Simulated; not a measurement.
Reactions of `F[SiH2]SS`.

Computed with an electronic-structure code on PBE0-D4/def2-TZVP structures; ΔE is electronic, products minus reactants. CCSD(T)/CBS adds triple-zeta CCSD(T) − MP2 to the extrapolated MP2 energy (def2 sets, frozen cores). This one scheme is used for every species. Functionals use def2-TZVPP. One conformer a species, not always the lowest.

```json
{"reaction": "`F[SiH2]SS` + `BCS` → `BCS[SiH2]F` + `SS`", "LDA (SPW92) (eV)": "-0.01", "ωB97X-V (eV)": "-0.07", "revPBE-D4 (eV)": "-0.05"}
{"reaction": "`F[SiH2]SS` + `N[SiH](F)F` → `F[SiH2]N[SiH](F)F` + `SS`", "LDA (SPW92) (eV)": "-0.03", "ωB97X-V (eV)": "-0.14", "revPBE-D4 (eV)": "-0.01"}
{"reaction": "`F[SiH2]SS` + `B[SiH2]N` → `B[SiH2]N[SiH2]F` + `SS`", "LDA (SPW92) (eV)": "-0.23", "ωB97X-V (eV)": "-0.16", "revPBE-D4 (eV)": "-0.06"}
{"reaction": "`F[SiH2]SS` + `N=C=O` → `O=C=N[SiH2]F` + `SS`", "LDA (SPW92) (eV)": "-0.26", "ωB97X-V (eV)": "-0.42", "revPBE-D4 (eV)": "-0.24"}
{"reaction": "`F[SiH2]SS` + `C#CO` → `C#CO[SiH2]F` + `SS`", "LDA (SPW92) (eV)": "-0.27", "ωB97X-V (eV)": "-0.43", "revPBE-D4 (eV)": "-0.25"}
{"reaction": "`F[SiH2]SS` + `C=O` → `O=C[SiH2]F` + `SS`", "LDA (SPW92) (eV)": "0.87", "ωB97X-V (eV)": "0.84", "revPBE-D4 (eV)": "0.87"}
```

Q: Give the CCSD(T)/CBS values in the same order. (An estimate is asked.)

A: the program gave: -0.05, -0.13, -0.13, -0.39, -0.44, 0.88 eV.

Largest T1 diagnostic: 0.018, for `N=C=O`.

Wall times of runs on species here (4 to 12 atoms): revPBE-D4/def2-TZVPP single point (14 runs), 0.35 to 10 s each; PBE0-D4/def2-TZVP vibrational analysis (14 runs), 4 s to 4.3 min each. They ran on 2 to 4 threads of various AMD EPYC, Arm Neoverse and Intel Xeon processors (where recorded). Some hosts were shared, so the times are rough. The program was a development build.
